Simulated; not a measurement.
Reactions of `F[CH2][GeH2][GeH3]`.

Computed with an electronic-structure code on PBE0-D4/def2-TZVP structures; ΔE is electronic, products minus reactants. CCSD(T)/CBS is the MP2 limit (def2-TZVPP, def2-QZVPP) plus CCSD(T) − MP2 in def2-TZVPP, frozen cores. This one scheme is used for every species. Elements past krypton have def2 core potentials. For Ge, I outer-core shells are correlated without core-valence functions, which leaves a few kJ/mol of doubt a bond. Scalar relativity is left out up to krypton. Each species was taken in one conformer, which may not be the lowest.

Problem. Order these by ΔE at CCSD(T)/CBS, lowest first. (An estimate is asked.)
A. `F[CH2][GeH2][GeH3]` + `CO[SiH2]N` → `CO[SiH2][NH][GeH3]` + `F[CH2][GeH3]`
B. `F[CH2][GeH2][GeH3]` + HI → `[GeH3][I]` + `F[CH2][GeH3]`
C. `F[CH2][GeH2][GeH3]` + `[GeH3][GeH2][GeH2][GeH3]` → `[GeH3][GeH2][GeH2][GeH2][GeH2][GeH3]` + `CF`
D. `F[CH2][GeH2][GeH3]` + H–F → `[F][GeH2][GeH3]` + `CF`
E. `F[CH2][GeH2][GeH3]` + `N[SiH2][SiH3]` → `FCN[SiH2][SiH3]` + `[GeH3][GeH3]`

Solution. C (-0.85 eV), D (-0.76 eV), B (-0.51 eV), E (+0.02 eV), A (+0.27 eV).

Largest T1 diagnostic: 0.012, for `FCN[SiH2][SiH3]`.

Wall times of runs on species here: PBE0-D4/def2-TZVP vibrational analysis (8 runs), 1.2 s to 2.9 min each. They ran on 2 to 4 threads of various Arm Neoverse and Intel Xeon processors (where recorded), plus one NVIDIA H100 GPU for one of the runs. Some shared hosts and GPUs; development build.
